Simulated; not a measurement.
Cu(en)(CN)2 (C4H8CuN4). The state is a doublet with charge 0. Geometry PBE-D4/def2-SVP; atoms count from 1.

```csv
atom,x (Å),y (Å),z (Å)
Cu1,1.003,-0.336,0.842
N2,-0.655,1.023,0.704
C3,-1.182,1.091,-0.667
C4,-1.138,-0.312,-1.279
N5,0.206,-0.872,-1.082
H6,-1.345,0.667,1.381
H7,-0.334,1.926,1.075
H8,-2.212,1.505,-0.725
H9,-0.527,1.772,-1.249
H10,-1.861,-0.971,-0.753
H11,-1.451,-0.277,-2.346
H12,0.893,-0.514,-1.761
H13,0.249,-1.897,-1.150
C14,2.408,-1.636,0.539
N15,3.173,-2.471,0.211
C16,1.345,0.377,2.610
N17,1.429,0.926,3.650
```

No other spin state of charge 0 was run.

Estimate the Mulliken populations from the PBE0/def2-TZVP orbitals of the program.


```tsv
atom	charge (e)	spin (α − β)	d electrons
Cu1	0.19	0.55	9.44
N2	-0.38	0.07	–
C3	-0.16	0.00	–
C4	-0.16	0.00	–
N5	-0.38	0.07	–
H6	0.27	0.00	–
H7	0.29	0.00	–
H8	0.14	0.00	–
H9	0.14	0.00	–
H10	0.14	0.00	–
H11	0.14	0.00	–
H12	0.27	0.00	–
H13	0.29	0.00	–
C14	-0.32	0.19	–
N15	-0.08	-0.04	–
C16	-0.32	0.19	–
N17	-0.08	-0.04	–
```
Mulliken values and Mayer orders depend strongly on the basis.

Where does the spin sit?

Summed by element: Cu 0.55, N 0.07, C 0.38, H 0.00, of 1 unpaired in all. Largest on single atoms: Cu1 0.55, C16 0.19, C14 0.19.

And the Mayer bond orders between bonded heavy atoms (over 0.3)?

Cu1–N2 0.39 (2.15 Å); Cu1–N5 0.39 (2.15 Å); Cu1–C14 0.78 (1.94 Å); Cu1–C16 0.78 (1.94 Å); N2–C3 0.98 (1.47 Å); C3–C4 1.01 (1.53 Å); C4–N5 0.98 (1.47 Å); C14–N15 2.94 (1.18 Å); C16–N17 2.94 (1.18 Å).
